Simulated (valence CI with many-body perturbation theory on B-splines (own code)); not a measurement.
Valence orbitals of Ds LXXVIII

Computed by valence CI with perturbative core correlation (CI+MBPT): five valence electrons over a frozen Dirac-Fock core [Ar] 3d10, radial functions for each j: 9 s, 9 p, 8 d, 6 f, 3 g, 1 h, with the one-electron correlation potential Σ1 (screened to all orders), the two-electron term Σ2, the three-electron term Σ3, Breit, model QED; selected single and double excitations, second order for the rest (own B-spline code, finite nucleus).

The last digits are not significant, and no measured levels were compared; by estimate large intervals hold to a few tenths of a per cent, small ones and those within an open d or f shell to about a per cent. Among the levels kept, up to 600 cm⁻¹ of a level comes from second order outside the variational space, and about a tenth of that is noise between levels of different J, which matters for small intervals.

These are the spectroscopic orbitals of the CI (the correlating ones are not listed), shaped by the core and the other valence electrons. h is the expectation value of the core's Dirac-Fock operator, without the valence repulsion; Σ1 is computed up to l = 3 at one energy for each symmetry, that of its lowest orbital but kept below the first core excitation, so for empty shells it is not the orbital's own correlation shift; Breit and QED include the response of the core.

```tsv
Orbital	h (hartree)	Σ1 (cm⁻¹)	Breit (cm⁻¹)	QED (cm⁻¹)	⟨r⟩ (bohr)
4s1/2	-285.58	-19514	84232	60327	0.2178
5s1/2	-171.35	-7030	37326	27891	0.3652
6s1/2	-114.12	-3414	19365	14947	0.5521
7s1/2	-81.407	-1947	11493	8953	0.7769
4p1/2	-278.15	-21987	131224	14100	0.2120
5p1/2	-167.7	-7978	58971	6527	0.3621
6p1/2	-112.09	-3920	30443	3533	0.5509
7p1/2	-80.168	-2249	18192	2127	0.7779
4p3/2	-245.47	-14926	55415	14064	0.2427
5p3/2	-152.11	-6137	26109	6783	0.4013
6p3/2	-103.45	-3186	16965	3774	0.5986
7p3/2	-74.895	-1885	10355	2315	0.8340
4d3/2	-235.11	-18778	52244	-1056	0.2290
5d3/2	-147.06	-7422	24902	-370	0.3915
6d3/2	-100.63	-3816	13832	-169	0.5922
4d5/2	-229.11	-16380	33968	1397	0.2365
5d5/2	-144.08	-6444	15534	800	0.4007
6d5/2	-98.942	-3314	8738	484	0.6032
4f5/2	-218.69	-17425	25668	-1832	0.2089
5f5/2	-139.36	-5732	10824	-865	0.3776
4f7/2	-216.73	-15588	12888	-507	0.2122
5f7/2	-138.3	-5179	5531	-201	0.3816
5g7/2	-135.65		1571	-265	0.3417
5g9/2	-135.16		379	48.9	0.3438
```

Among the shells of the start configuration 4s2 4p3, Σ1 is largest in size for 4p1/2, where it is 0.036 % of h.

Lowest root of each symmetry, sizes in configuration state functions:

```
   J  Parity  Roots  Reference  Variational  Second order  Change by selected CI (cm⁻¹)  Change by second order (cm⁻¹)
 1/2    even      6         54        39989        325456                        -22847                            -17
 3/2    even      8         91        39997        691170                        -27566                            -46
 5/2    even      8        103        39998        845572                        -29130                            -98
 7/2    even      4         88        39996        824379                        -23123                           -149
 9/2    even      2         62        39998        692010                        -22832                            -74
 1/2     odd      8         23        39997        413019                        -26324                            -34
 3/2     odd     12         38        39993        803869                        -25113                            -77
 5/2     odd     13         39        39991        974435                        -38292                           -261
 7/2     odd     10         31        39993        980651                        -39162                           -199
 9/2     odd      5         16        39981        928727                        -28273                           -252
11/2     odd      1          5        24377        467968                        -43037                            -36
```

The run behind this took 4.2 min of wall time on one thread of Arm Neoverse V1. The host was shared with other jobs.
